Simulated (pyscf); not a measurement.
## Insertion: F–GeH(F)–F (SMILES [F][GeH]([F])[F]) + GeH₂ (SMILES [GeH2]) [singlet] → F–GeH₂–GeH(F)–F (SMILES [F][GeH2][GeH]([F])[F])

Gas phase, singlet surface, charge 0. Bonds broken: F1–Ge2. Bonds formed: F1–Ge6, Ge2–Ge6. Single points on ωB97X-D3(BJ)/def2-SVP structures (PySCF, gas phase).

Transition state (Å):

```xyz
8

F      0.0127     0.6739     0.2437
Ge     1.2992    -0.5078    -0.1515
F      2.3879    -0.7276     1.1600
F      0.6600    -1.9643    -0.8010
H      2.0505     0.2044    -1.2618
Ge    -0.7819    -0.7114     1.8390
H     -0.8393     0.3986     2.9506
H     -2.2811    -0.5752     1.3863
```

One imaginary mode, 101i cm⁻¹; descent along it reached the two sides named, in the forms told below.

```
bond     change  reactant side (Å)  saddle  product side
-------  ------  -----------------  ------  ------------
F1–Ge2   breaks              1.746   1.791           3.3
F1–Ge6    forms              2.378   2.257         1.750
Ge2–Ge6   forms                3.5     2.9         2.410
```

Electronic energies relative to the separated reactants (kcal/mol):

| level | barrier | reaction energy | reverse barrier |
|---|---|---|---|
| ωB97X-D3(BJ)/def2-TZVP | -4.5 | -46.8 | 42.3 |
| PBE/def2-TZVP | -4.2 | -41.4 | 37.1 |
| r²SCAN/def2-TZVP | -4.8 | -44.0 | 39.3 |
| B3LYP-D3(BJ)/def2-TZVP | -1.6 | -39.6 | 38.0 |
| PBE0-D3(BJ)/def2-TZVP | -3.2 | -43.8 | 40.6 |
| M06-2X/def2-TZVP | -0.7 | -38.1 | 37.4 |
| ωB97M-D3(BJ)/def2-TZVP | -0.4 | -37.8 | 37.4 |
| HF/def2-TZVP | 11.5 | -33.1 | 44.6 |

With ωB97M-D3(BJ)/def2-TZVP energies and thermal terms (ideal gas, 1 atm, RRHO with modes under 100 cm⁻¹ raised to 100, one conformer, R ln 2 for rigid chiral ones), in kcal/mol:

```json
[
 {"T (K)": "298", "ΔH‡": "0.8", "ΔG‡": "11.2", "ΔH": "-35.0", "ΔG": "-24.9"},
 {"T (K)": "600", "ΔH‡": "1.2", "ΔG‡": "21.5", "ΔH": "-34.3", "ΔG": "-14.9"},
 {"T (K)": "900", "ΔH‡": "1.7", "ΔG‡": "31.6", "ΔH": "-33.4", "ΔG": "-5.4"},
 {"T (K)": "1200", "ΔH‡": "2.2", "ΔG‡": "41.5", "ΔH": "-32.3", "ΔG": "+3.8"}
]
```

On the reactant side the descent ends in a complex, 6.3 kcal/mol under the separated species and 1.8 kcal/mol under the saddle at ωB97X-D3(BJ)/def2-TZVP. At ωB97X-D3(BJ), PBE, r²SCAN, B3LYP-D3(BJ), PBE0-D3(BJ), M06-2X, ωB97M-D3(BJ) the saddle lies under the separated reactants, which points to a path from their complex (located at ωB97X-D3(BJ) alone). The product structure used for the reaction energies keeps one small imaginary mode (24i cm⁻¹), so it may not be a true minimum, and its entropy is less certain. One saddle was located; it need not be the lowest between these sides. Elements up to Kr have no core potential and no relativistic terms here.
